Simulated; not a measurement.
Isolated molecules relaxed with PBE0-D4/def2-TZVP; ΔE leaves out vibrations. CBS: MP2 limit from def2 TZ/QZ plus the TZ coupled-cluster correction, frozen cores. For Ge, Se outer-core shells are correlated without core-valence functions, which leaves a few kJ/mol of doubt a bond. Scalar relativity is left out up to krypton.

Consider the redistribution: `F[C]1=[CH][GeH]1[F]` + `ClC=[Se]` → `F[C]1=[CH][GeH2]1` + `FC(Cl)=[Se]`.

```csv
species,HF/def2-TZVPP energy (Eh)
`F[C]1=[CH][GeH]1[F]`,-2351.19731
`ClC=[Se]`,-2897.77683
`F[C]1=[CH][GeH2]1`,-2252.24967
`FC(Cl)=[Se]`,-2996.67184
```

**Question.** Work out ΔE.

**Answer.** ΔE = (-2252.24967) + (-2996.67184) − (-2351.19731) − (-2897.77683) = 0.05263 Eh = +138.2 kJ/mol. CCSD(T)/CBS gives +127.5 kJ/mol.

Largest T1 diagnostic among the species: 0.015.

From PBE to PBE0 (25 % exact exchange), in def2-TZVPP and without D4, ΔE moves by +5.8 kJ/mol. In def2-TZVPP, CCSD(T) changes the Hartree–Fock value by −11.6 kJ/mol (the triples alone add −2.9 kJ/mol) and MP2 changes it by −8.4 kJ/mol.

Wall-clock times of runs on species here (4 to 7 atoms): PBE0-D4/def2-TZVPP single point (4 runs), 1.3 to 2.1 s each on 2 to 4 threads; PBE0-D4/def2-TZVP vibrational analysis (3 runs), 33 to 48 s each on 2 threads. They ran on various Arm Neoverse and Intel Xeon processors. The hosts were shared, and the program was a development build.
